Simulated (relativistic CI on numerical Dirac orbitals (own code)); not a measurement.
## Energy levels of Ds⁶⁰⁺

Method of calculation: Dirac-Coulomb-Breit CI, separate exchange-only KLI orbitals for each configuration, model QED (radiative potential, 1s self-energy scaled to tabulated hydrogen-like ionisation energies), unscaled Slater integrals (own radial code, finite nucleus).

Configuration list (outside the closed core [Ar] 3d10): 4s2 4p6 4d10 4f4, 4s2 4p6 4d9 4f5, 4s2 4p6 4d10 4f3 5s, 4s2 4p5 4d10 4f5, 4s2 4p6 4d10 4f3 5p, 4s2 4p6 4d10 4f2 5s2, 4s 4p6 4d10 4f5, 4s2 4p6 4d9 4f4 5s, 4s2 4p6 4d10 4f2 5s 5p, 4s2 4p6 4d10 4f3 5d, 4s2 4p6 4d9 4f3 5s2, 4s2 4p6 4d10 4f2 5s 5d, 4s2 4p6 4d10 4f2 5p2, 4s2 4p6 4d10 4f3 5f, 4s2 4p6 4d10 4f3 5g, 4s2 4p6 4d10 4f2 5p 5d, 4p6 4d10 4f6, 4s2 4p6 4d10 4f3 6s, 4s2 4p5 4d10 4f3 5s2, 4s2 4p6 4d10 4f3 6d. Levels of other configurations are missing.

The lowest level is 4s2 4p6 4d10 4f4 3H_4, with 41 % of that term; Hund's rules for 4s2 4p6 4d10 4f4 give 5I with J = 4, of which the calculation keeps J, while another term leads.

| No. | Configuration | Term | J | E (cm⁻¹) | % | Lifetime (s) | jj configuration (%) |
| --- | --- | --- | --- | --- | --- | --- | --- |
| 1 | 4s2 4p6 4d10 4f4 | 3H | 4 | 0 | 41 |  | 4f5/2^4 (97) |
| 2 | 4s2 4p6 4d10 4f4 | 3F | 2 | 60945 | 39 | 1.60e+01 | 4f5/2^4 (99) |
| 3 | 4s2 4p6 4d10 4f4 | 3P | 0 | 196450 | 60 | 6.71e-02 | 4f5/2^4 (98) |
| 4 | 4s2 4p6 4d10 4f4 | 5I | 5 | 279500 | 64 | 1.37e-06 | 4f5/2^3 4f7/2 (98) |
| 5 | 4s2 4p6 4d10 4f4 | 5I | 4 | 313180 | 37 | 1.77e-06 | 4f5/2^3 4f7/2 (97) |
| 6 | 4s2 4p6 4d10 4f4 | 5F | 1 | 329642 | 57 | 2.81e-06 | 4f5/2^3 4f7/2 (99) |
| 7 | 4s2 4p6 4d10 4f4 | 3K | 6 | 334319 | 44 | 3.64e-04 | 4f5/2^3 4f7/2 (96) |
| 8 | 4s2 4p6 4d10 4f4 | 3L | 7 | 340826 | 39 | 2.97e-01 | 4f5/2^3 4f7/2 (98) |
| 9 | 4s2 4p6 4d10 4f4 | 3M | 8 | 345270 | 35 | 1.65e+00 | 4f5/2^3 4f7/2 (99) |
| 10 | 4s2 4p6 4d10 4f4 | 3G | 3 | 345715 | 47 | 4.32e-06 | 4f5/2^3 4f7/2 (99) |
| 11 | 4s2 4p6 4d10 4f4 | 5G | 2 | 350483 | 38 | 3.16e-06 | 4f5/2^3 4f7/2 (99) |
| 12 | 4s2 4p6 4d10 4f4 | 5G | 3 | 359418 | 35 | 1.35e-06 | 4f5/2^3 4f7/2 (99) |
| 13 | 4s2 4p6 4d10 4f4 | 3P | 2 | 374211 | 30 | 8.68e-06 | 4f5/2^3 4f7/2 (97) |
| 14 | 4s2 4p6 4d10 4f4 | 3I | 5 | 396398 | 25 | 1.94e-05 | 4f5/2^3 4f7/2 (98) |
| 15 | 4s2 4p6 4d10 4f4 | 3F | 4 | 433976 | 29 | 2.90e-05 | 4f5/2^3 4f7/2 (97) |
| 16 | 4s2 4p6 4d10 4f4 | 5D | 1 | 464395 | 57 | 2.00e-06 | 4f5/2^3 4f7/2 (99) |
| 17 | 4s2 4p6 4d10 4f4 | 3H | 6 | 493510 | 29 | 1.96e-04 | 4f5/2^3 4f7/2 (97) |
| 18 | 4s2 4p6 4d10 4f4 | 3G | 4 | 493890 | 23 | 2.11e-05 | 4f5/2^3 4f7/2 (92) |
| 19 | 4s2 4p6 4d10 4f4 | 3H | 5 | 528919 | 26 | 2.43e-05 | 4f5/2^3 4f7/2 (89) |
| 20 | 4s2 4p6 4d10 4f4 | 3F | 3 | 530034 | 28 | 5.04e-05 | 4f5/2^3 4f7/2 (93) |
| 21 | 4s2 4p6 4d10 4f4 | 5D | 2 | 531943 | 30 | 1.68e-05 | 4f5/2^3 4f7/2 (91) |
| 22 | 4s2 4p6 4d10 4f4 | 5I | 6 | 590851 | 64 | 7.58e-07 | 4f5/2^2 4f7/2^2 (97) |
| 23 | 4s2 4p6 4d10 4f4 | 5I | 7 | 622217 | 45 | 1.44e-06 | 4f5/2^2 4f7/2^2 (96) |
| 24 | 4s2 4p6 4d10 4f4 | 3M | 8 | 634567 | 39 | 1.58e-06 | 4f5/2^2 4f7/2^2 (97) |
| 25 | 4s2 4p6 4d10 4f4 | 3H | 4 | 644293 | 25 | 7.65e-07 | 4f5/2^2 4f7/2^2 (98) |
| 26 | 4s2 4p6 4d10 4f4 | 5I | 5 | 645528 | 21 | 1.00e-06 | 4f5/2^2 4f7/2^2 (96) |
| 27 | 4s2 4p6 4d10 4f4 | 5F | 2 | 654429 | 60 | 9.43e-07 | 4f5/2^2 4f7/2^2 (99) |
| 28 | 4s2 4p6 4d10 4f4 | 3G | 3 | 658912 | 43 | 1.01e-06 | 4f5/2^2 4f7/2^2 (99) |
| 29 | 4s2 4p6 4d10 4f4 | 3P | 1 | 670574 | 62 | 1.41e-06 | 4f5/2^2 4f7/2^2 (99) |
| 30 | 4s2 4p6 4d10 4f4 | 3M | 9 | 671905 | 74 | 2.22e-06 | 4f5/2^2 4f7/2^2 (100) |

Energies count from the lowest computed level; lifetimes are radiative, by E1, M1, E2, M2 decay to levels of this space only. Filled j subshells are mostly left out of the jj labels.

The mean weight of the leading LS term, summed over parents, in these 30 levels is 41 %, and that of the leading jj configuration (from the same eigenvectors) 97 %, so jj coupling describes them better and the LS labels are nominal.

At this charge energies of transitions that change n are usually good to better than 1 %, and those within a shell (Δn = 0) to a few per cent.

LS names give the leading component of a level, which can be under half, so a name can repeat, a term be missing and a line seem to break the LS rules.

Timing: the run behind this needed 14 s of wall time on one thread (processor not recorded).
